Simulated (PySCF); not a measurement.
**Magnetisability: `[H]/N=C(/C)[C@@H](F)C=C`, C5H8FN**

Geometry:
| atom | x (Å) | y (Å) | z (Å) |
| --- | --- | --- | --- |
| C1 | -2.312 | 0.416 | -0.437 |
| C2 | -1.389 | -0.107 | 0.348 |
| C3 | -0.190 | -0.856 | -0.150 |
| F4 | 0.130 | -1.870 | 0.731 |
| C5 | 0.974 | 0.131 | -0.281 |
| C6 | 1.950 | 0.139 | 0.844 |
| N7 | 1.110 | 0.926 | -1.241 |
| H8 | -3.136 | 0.982 | -0.039 |
| H9 | -2.285 | 0.300 | -1.509 |
| H10 | -1.425 | 0.009 | 1.422 |
| H11 | -0.387 | -1.335 | -1.118 |
| H12 | 2.419 | -0.840 | 0.931 |
| H13 | 2.705 | 0.898 | 0.666 |
| H14 | 1.431 | 0.341 | 1.780 |
| H15 | 0.401 | 0.873 | -1.969 |

Theory: GIAO B97-2/pcSseg-1 magnetisability, rotational g tensor and spin-rotation constants, non-relativistic, gas phase in PySCF. Geometry: GFN2-xTB.

(1) What are the magnetisability and the molar susceptibility?

(2) Split it along the inertial axes a, b, c into diamagnetic and paramagnetic parts about the centre of mass, with the quadrupole moment.

(3) And the rotational g tensor?

Results:

(1) Isotropic -941 × 10⁻³⁰ J/T², or -56.7 × 10⁻⁶ cm³/mol; principal values -1047, -963, -814 × 10⁻³⁰ J/T², anisotropy 205 × 10⁻³⁰ J/T² (root of half the summed squared differences of the principal values). The susceptibility is in cgs units.

(2) 
```
axis  χ (10⁻⁶ cm³/mol)  diamagnetic (10⁻⁶ cm³/mol)  paramagnetic (10⁻⁶ cm³/mol)  summed x² of all electrons (Å²)  quadrupole Θ (D Å)
   a             -57.0                      -422.7                        365.7                            123.5               +2.65
   b             -55.9                      -639.3                        583.4                             72.4               -8.57
   c             -57.0                      -830.9                        773.8                             27.2               +5.93
```
Anisotropies 2χaa − χbb − χcc = -1.1 and 2χbb − χaa − χcc = +2.2 × 10⁻⁶ cm³/mol. Θ is traceless in Buckingham's convention.

(3) 
```csv
axis,rotational constant (GHz),g,nuclear part,electronic part
a,3.4381,-0.0331,0.5576,-0.5906
b,2.2541,-0.0159,0.6019,-0.6178
c,1.6035,-0.0169,0.5661,-0.5829
```
Asymmetric top; isotopes 12C, 19F, 1H, 14N; no vibrational averaging.

The PySCF run behind this (15 atoms in its input) took 27 s on one thread of Arm Neoverse V1, with a peak memory of 0.77 GiB. The host was shared, so the time is rough.
